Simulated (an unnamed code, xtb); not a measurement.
One start, two levels: [Al(Me)(OiPr)]+ (intended: SMILES [CH3][Al+][O]C(C)C), every atom displaced at random, sigma 0.40 A.

```xyz
16

Al    -0.0060     0.8442     1.8129
C     -0.2335     2.2026     3.0204
H      1.4453     3.5037     3.1131
H     -1.4132     2.5179     2.9971
H     -0.6406     3.4375     2.8802
O     -0.7739     0.0630     0.2729
C     -0.4530    -1.1940    -0.5930
C      1.4146    -1.2272    -1.7416
C     -0.7013    -0.4647    -1.4148
H     -0.0126    -2.9083    -0.3494
H      1.6166    -0.4732    -1.4637
H      1.2798    -2.3379    -1.4189
H      2.6778    -1.8337    -0.0165
H     -2.3240    -0.7838    -2.1540
H     -0.5001     0.6747    -1.8923
H     -1.3761    -2.0209    -3.0522
```
Charge +1, spin multiplicity 1.

With GFN2-xTB in xtb 6.7.1 the first stationary point (very flat minimum (lowest mode 4 cm⁻¹; its symmetry is not resolved)) lies 681.2 kcal/mol below the start; the intended bonds are there; point group C1.

Task: What does PBE0/def2-TZVP, restricted as run in the unnamed code give from the same start?

Result: The same connectivity: the first stationary point (very flat minimum (lowest mode 12 cm⁻¹; its symmetry is not resolved)) lies 797.1 kcal/mol below the start; the intended bonds are there; point group C1.
Distances (Å): Al1–C2 1.906, Al1–O6 1.597, C2–H3 1.093, C2–H4 1.093, C2–H5 1.092, O6–C7 1.444, C7–C8 1.509, C7–C9 1.509, C7–H10 1.093, C8–H11 1.093, C8–H12 1.092, C8–H13 1.091, C9–H14 1.091, C9–H15 1.093 (the first ones only); angles (°): C2–Al1–O6 179.2, Al1–C2–H3 109.5, Al1–C2–H4 109.4, Al1–C2–H5 109.5, H3–C2–H4 109.5, H3–C2–H5 109.5, H4–C2–H5 109.5, Al1–O6–C7 176.6, O6–C7–C8 108.8, O6–C7–C9 108.8, O6–C7–H10 105.0, C8–C7–C9 113.8, C8–C7–H10 110.0, C9–C7–H10 110.0 (the first ones only).  Bonds are judged by distance (1.2 times the sum of covalent radii, 1.32 for bridging hydrogen, 1.5 where pieces are held stiffly; atoms across a flat four-ring of two O, N, S or halogen bridges, and doubly bridged s-block atoms, are not joined).
